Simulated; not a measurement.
Program: an electronic-structure code.

input.yaml

```yaml
crystal:
  periodic: [false, false, false]
  atoms:
    - { symbol: Al, position_ang: [0.00219, 0.144426, 0.050138] }
    - { symbol: H, position_ang: [-0.004001, 0.758383, 1.494378] }
    - { symbol: F, position_ang: [1.415423, 0.086822, -0.827604] }
    - { symbol: F, position_ang: [-1.418539, 0.009182, -0.806736] }
    - { symbol: Cl, position_ang: [0.076942, -2.35725, 0.903128] }
    - { symbol: H, position_ang: [0.077084, -2.022362, 2.154696] }
basis:
  gaussian: { orbitals: def2-SVP }
hamiltonian:
  xc: b3lyp
  dispersion: d4
neb:
  order_check: false
  images: 8
  f_tol: 0.05
  max_iterations: 8
  climbing: false
  final_atoms:
    - { symbol: Al, position_ang: [0.02361569, -0.67219587, -0.17902045] }
    - { symbol: H, position_ang: [0.00518025, 0.26394192, 1.86572928] }
    - { symbol: F, position_ang: [1.421085, 0.14844968, -0.50464844] }
    - { symbol: F, position_ang: [-1.41873702, 0.07683653, -0.47898775] }
    - { symbol: Cl, position_ang: [0.07962898, -2.71521927, 0.22860493] }
    - { symbol: H, position_ang: [6.0383261, 5.51738801, 8.03632243] }
  initial_path: idpp
```

Run as:

```bash
$ dft run input.yaml --threads 1 --pin off --max-ram 2048MiB --backend cpu --events-out ev --progress --plain --runs-dir out
```

Task: What happens when this is run, and what is wrong with the input?

Result: One atom of the last end point was typed 6 Å (or 6 cell lengths) along each axis away from where it belongs. The program accepted the input, but its numbers aren't properties of this system. The run was cut off at its time limit.

```
NEB end point (image 0): max|allowed force component| = 2.695e-2 eV/Å (the criterion of neb.relax_end_points is 1.000e-2)
WARN: NEB end point (image 9): max|allowed force component| = 6.902e-1 eV/Å (the criterion of neb.relax_end_points is 1.000e-2). That is over neb.f_tol: it is no minimum, so the barrier can be far off. Relax it first
NEB iter   1: max|band force component| = 2.037e0 eV/Å  barrier→ = 6.2985 eV  barrier← = 0.0658 eV  Δτ_max = 0.2000 Å  (1298 SCF iters)
NEB iter   2: max|band force component| = 1.323e0 eV/Å  barrier→ = 6.2327 eV  barrier← = 0.0000 eV  Δτ_max = 0.2000 Å  (626 SCF iters)
NEB iter   3: max|band force component| = 1.958e0 eV/Å  barrier→ = 6.2327 eV  barrier← = 0.0000 eV  Δτ_max = 0.1027 Å  (531 SCF iters)
Error: SIGTERM received: run cancelled behind 605 evaluations of the mean field
```

The B3LYP-D4/def2-SVP path search behind this (6 atoms in its input) was stopped at its time limit after 90 s of wall time on one thread of Arm Neoverse V2, with a peak memory of 0.15 GiB. The host was shared, and the program was a development build.
